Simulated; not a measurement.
`CC1N[SiH2]1` + H₂S → `SC1N[SiH2]1` + CH₄ at 500 K and 1 bar (substitution at a C–C bond).

Gas-phase electronic energies from the program, PBE0-D4/def2-TZVP geometries. CCSD(T)/CBS adds triple-zeta CCSD(T) − MP2 to the extrapolated MP2 energy (def2 sets, frozen cores). This one scheme is used for every species. One conformer a species, not always the lowest.

```csv
species,CCSD(T)/CBS energy (Eh),H − E (kJ/mol),S (J/(mol·K))
`CC1N[SiH2]1`,-424.06056,267.7,357.8
H₂S,-398.97279,57.0,224.0
`SC1N[SiH2]1`,-782.57313,192.8,363.3
CH₄,-40.46206,135.6,206.8
```

H − E and S are ideal-gas, rigid-rotor, harmonic terms from PBE0-D4/def2-TZVP, for one conformer and one mirror image of each species. 1 Eh = 2625.50 kJ/mol, R = 8.31446 J/(mol·K).

Q: By hand: ΔE, ΔH, ΔS and ΔG.

A: ΔE = (-782.57313) + (-40.46206) − (-424.06056) − (-398.97279) = -0.00184 Eh = -4.8 kJ/mol. Δ(H − E) = 192.8 + 135.6 − 267.7 − 57.0 = 3.7, so ΔH = -1.1 kJ/mol. ΔS = 363.3 + 206.8 − 357.8 − 224.0 = -11.7 J/(mol·K). ΔG = -1.1 − 500 × (-11.7)/1000 = 4.8 kJ/mol.

Q: By hand: the equilibrium constant, and the temperature at which ΔG would vanish if ΔH and ΔS stayed fixed.

A: log₁₀ K = −ΔG/(RT ln 10) = -0.5. ΔG = 0 at ΔH/ΔS = 94 K, though so small a ΔH makes that figure unsure.

TΔS isn't small against ΔH here. The sign of ΔG lies within the doubt. A doubt of 5 kJ/mol in ΔE shifts log₁₀ K by 0.5 here. Other conformers and mirror images would add mixing entropy, several J/(mol·K) or more a flexible species. These are equilibria of isolated gas molecules and say nothing of rates. Largest T1 diagnostic: 0.013 (customary marks: 0.02 for closed shells, 0.045 for open ones).

Wall times of runs on species here (3 to 11 atoms): PBE0-D4/def2-TZVP relaxation (4 runs), 0.6 to 39 s each; PBE0-D4/def2-TZVP vibrational analysis (4 runs), 1.7 s to 3.3 min each. They ran on 2 threads of Arm Neoverse V1 (where recorded). Some hosts were shared, and the program was a development build.
